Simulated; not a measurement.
Consider the redistribution: `[CH3][SnH2][SiH3]` + `N#C[Si](F)(F)Cl` → `[CH3][SnH2][C]#N` + `F[Si](F)([SiH3])Cl`.

Calculated with an electronic-structure code (gas phase, PBE0-D4/def2-TZVP geometries, no zero-point term in ΔE). CCSD(T)/CBS is the MP2 limit (def2-TZVPP, def2-QZVPP) plus CCSD(T) − MP2 in def2-TZVPP, frozen cores. DFT in def2-TZVPP. def2 core potentials past Kr. For Sn outer-core shells are correlated without core-valence functions, which leaves a few kJ/mol of doubt a bond.

```
      level  ΔE (kJ/mol)
LDA (SPW92)         21.7
  revPBE-D4         17.6
   BHLYP-D4         17.1
    LC-ωPBE         11.6
```

(1) What does CCSD(T)/CBS give? (An estimate is asked.)

(2) What do rigid-rotor, harmonic-oscillator terms from PBE0-D4/def2-TZVP frequencies (298.15 K, 1 bar) make of the CCSD(T)/CBS value? (An estimate is asked.)

Largest T1 diagnostic among the species: 0.013.

Answers

(1) The program gave: +18.3 kJ/mol. The listed levels differ from it by 3.4, -0.7, -1.2, -6.7 kJ/mol.

(2) Computed: ΔZPE = -0.3 kJ/mol, ΔH = +18.4 kJ/mol, ΔS = 2 J/(mol·K), ΔG = +17.7 kJ/mol.

Leaving LDA and LC-ωPBE aside and taking each functional with its dispersion term where it has one, the values, not all of them listed here, spread over 10.0 kJ/mol, from ωB97X-V to B97M-V. LDA lies +5.3 kJ/mol from PBE without D4. At CCSD(T), def2-SVP lies +6.2 kJ/mol from the extrapolated value and def2-TZVPP −0.6 kJ/mol.

CCSD(T)/CBS has its own doubt, a few kJ/mol and more with outer-core shells, so smaller differences from it don't rank the levels.

Wall-clock times of runs on species here (6 to 11 atoms): revPBE-D4/def2-TZVPP single point (4 runs), 1.3 to 2.4 s each; BHLYP-D4/def2-TZVPP single point (4 runs), 2.4 to 3.4 s each; B97M-V/def2-TZVPP single point (4 runs), 4.4 to 9 s each; CCSD(T)/def2-TZVPP single point (4 runs), 22 s to 2.3 min each. They ran on 2 to 4 threads of Arm Neoverse V1 or Arm Neoverse V2 (where recorded). Some hosts were shared with other jobs. The program was a development build.
